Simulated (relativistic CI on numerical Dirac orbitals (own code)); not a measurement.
**Electric-dipole lines of Th XXIX**

Method of calculation: Dirac-Coulomb-Breit CI, orbitals from a KLI potential per configuration, model QED (radiative potential, 1s self-energy scaled to tabulated hydrogen-like ionisation energies), unscaled Slater integrals (own radial code, finite nucleus).

Configurations in the expansion (outside the closed core [Kr] 4d10): 4f14 5s2, 4f14 5s 5p, 4f14 5s 5d, 4f14 5s 5f, 4f13 5s2 5p, 4f14 5p 5d, 4f14 5s 5g, 4f13 5s2 5d, 4f14 5p2, 4f13 5p3, 4f13 5p2 5d, 4f14 5d2, 4f13 5p 5d2, 4f13 5d3, 4f14 5f2, 4f13 5p 5f2, 4f13 5d 5f2. Double excitations out of closed p, d and f shells are left out; levels of such configurations are missing from the list, as are those of other unlisted configurations, and high levels can miss mixing partners.

```csv
λ vac (nm),Lower,Upper,A (s⁻¹),gf,Branching (%)
3.4634,4f14 5s2 1S_0 [1],4f13 5s2 5d 1P°_1 [51],1.59e+12,8.60e-01,75.5
7.3540,4f13 5s2 5p 3G_3 [10],4f13 5s2 5d 3G°_3 [45],3.78e+11,2.14e+00,51.0
7.3698,4f13 5s2 5p 3D_3 [7],4f13 5s2 5d 3G°_4 [34],2.98e+11,2.18e+00,38.7
7.3922,4f13 5s2 5p 3G_4 [8],4f13 5s2 5d 3G°_4 [34],4.22e+11,3.11e+00,54.8
7.4022,4f13 5s2 5p 3D_3 [7],4f13 5s2 5d 3F°_3 [33],5.49e+11,3.16e+00,71.5
7.4375,4f14 5p 5d 3F°_2 [27],4f14 5d2 3F_2 [93],7.03e+11,2.92e+00,50.4
7.4659,4f14 5s 5p 3P°_0 [2],4f14 5s 5d 3D_1 [13],4.68e+11,1.17e+00,62.7
7.4752,4f13 5s2 5p 3G_3 [10],4f13 5s2 5d 3H°_4 [41],7.03e+11,5.30e+00,94.0
7.4862,4f13 5s2 5p 3G_4 [8],4f13 5s2 5d 3H°_5 [32],7.17e+11,6.63e+00,94.9
7.4888,4f13 5s2 5p 3F_2 [12],4f13 5s2 5d 3F°_2 [42],4.72e+11,1.98e+00,65.1
7.5016,4f13 5p3 3G_5 [62],4f13 5p2 5d 3G°_5 [168],6.67e+11,6.19e+00,n/a
7.5242,4f13 5p3 3G_5 [62],4f13 5p2 5d 3H°_6 [165],9.06e+11,1.00e+01,n/a
7.5313,4f13 5s2 5p 3D_3 [7],4f13 5s2 5d 3P°_2 [31],7.07e+11,3.01e+00,95.0
7.5439,4f14 5p2 3P_1 [9],4f14 5p 5d 3P°_1 [38],5.48e+11,1.40e+00,52.5
7.5812,4f14 5p2 3P_0 [5],4f14 5p 5d 3D°_1 [28],9.14e+11,2.36e+00,91.0
7.5884,4f14 5s 5p 3P°_1 [3],4f14 5s 5d 3D_2 [14],7.53e+11,3.25e+00,97.2
7.6836,4f14 5p 5d 3F°_3 [29],4f14 5d2 1G_4 [98],3.97e+11,3.16e+00,49.3
7.7010,4f14 5p2 3P_1 [9],4f14 5p 5d 3D°_2 [36],3.41e+11,1.52e+00,38.1
7.7436,4f14 5p2 1D_2 [11],4f14 5p 5d 3D°_2 [36],3.59e+11,1.61e+00,40.0
7.7941,4f14 5p2 1D_2 [11],4f14 5p 5d 3F°_3 [35],4.92e+11,3.13e+00,86.2
9.2294,4f14 5s 5p 3P°_2 [4],4f14 5p2 3P_2 [25],2.04e+11,1.30e+00,25.2
9.2469,4f14 5s 5d 3D_1 [13],4f14 5s 5f 3F°_2 [46],6.45e+11,4.13e+00,85.5
9.2522,4f14 5s 5d 3D_2 [14],4f14 5s 5f 3F°_3 [52],8.52e+11,7.66e+00,89.3
9.5422,4f14 5s 5p 3P°_0 [2],4f14 5p2 3P_1 [9],2.15e+11,8.82e-01,59.0
9.6360,4f14 5s2 1S_0 [1],4f14 5s 5p 1P°_1 [6],4.58e+11,1.91e+00,100.0
9.7188,4f14 5s 5d 3D_3 [15],4f14 5s 5f 3F°_4 [54],8.43e+11,1.07e+01,98.5
9.8272,4f14 5s 5p 3P°_1 [3],4f14 5p2 1D_2 [11],1.65e+11,1.19e+00,84.0
10.020,4f14 5s 5p 1P°_1 [6],4f14 5p2 3P_2 [25],5.84e+11,4.40e+00,72.2
10.113,4f14 5s 5d 1D_2 [16],4f14 5p 5d 3P°_2 [53],3.90e+11,2.99e+00,64.4
10.229,4f14 5s 5d 1D_2 [16],4f14 5s 5f 3F°_3 [50],2.30e+11,2.53e+00,48.3
10.301,4f14 5p2 3P_2 [25],4f14 5p 5d 1F°_3 [65],7.71e+11,8.58e+00,64.4
10.490,4f14 5s 5p 3P°_2 [4],4f14 5s 5d 1D_2 [16],1.39e+11,1.15e+00,55.0
10.684,4f13 5s2 5p 1F_3 [19],4f13 5s2 5d 1F°_3 [48],1.92e+11,2.30e+00,50.3
10.692,4f13 5s2 5p 1F_3 [19],4f13 5s2 5d 3F°_4 [47],1.53e+11,2.36e+00,44.0
10.738,4f14 5s 5p 3P°_2 [4],4f14 5s 5d 3D_3 [15],3.24e+11,3.92e+00,100.0
10.743,4f13 5s2 5p 3F_3 [24],4f13 5s2 5d 3G°_4 [60],2.43e+11,3.79e+00,71.0
10.753,4f13 5s2 5p 3G_5 [17],4f13 5s2 5d 3H°_6 [43],3.35e+11,7.54e+00,100.0
10.755,4f13 5s2 5p 3G_4 [22],4f13 5s2 5d 3H°_5 [57],3.34e+11,6.36e+00,99.6
10.765,4f13 5s2 5p 3F_4 [20],4f13 5s2 5d 3G°_5 [49],2.33e+11,4.46e+00,68.2
10.806,4f13 5s2 5p 3F_4 [20],4f13 5s2 5d 3F°_4 [47],1.54e+11,2.43e+00,44.4
10.882,4f14 5p 5d 3F°_3 [35],4f14 5d2 1G_4 [98],3.52e+11,5.63e+00,43.8
11.001,4f14 5p2 3P_1 [9],4f14 5p 5d 3P°_2 [30],2.65e+11,2.40e+00,75.3
11.105,4f14 5p2 1D_2 [11],4f14 5p 5d 3F°_3 [29],1.82e+11,2.36e+00,79.2
11.942,4f14 5s 5f 3F°_4 [54],4f14 5s 5g 3G_5 [103],2.32e+11,5.46e+00,64.2
12.337,4f14 5p 5d 1F°_3 [65],4f14 5d2 1G_4 [109],3.36e+11,6.91e+00,71.8
```

Terms are leading LS components. Brackets give the number of a level in order of energy, since labels repeat. The list gives strong lines, with weight on those to low levels, without lines whose two gauges differ by over a factor of 2.5, among the lowest 200 of 3180 levels, so that lines to higher ones, which can be the strongest, are missing. Levels whose partners in the same complex of configurations lie outside the list can be far off, and so can their lines. Rates are taken at the computed energies, electric ones in the length gauge.

At this charge energies of transitions that change n are usually good to better than 1 %, and those within a shell (Δn = 0) to a few per cent.

LS names give the leading component of a level, which can be under half, so a name can repeat, a term be missing and a line seem to break the LS rules.

Timing: the calculation behind this took 2 s of wall time on one thread of Intel Xeon 6975P-C (Granite Rapids). The host was shared with other jobs, which can slow a run.
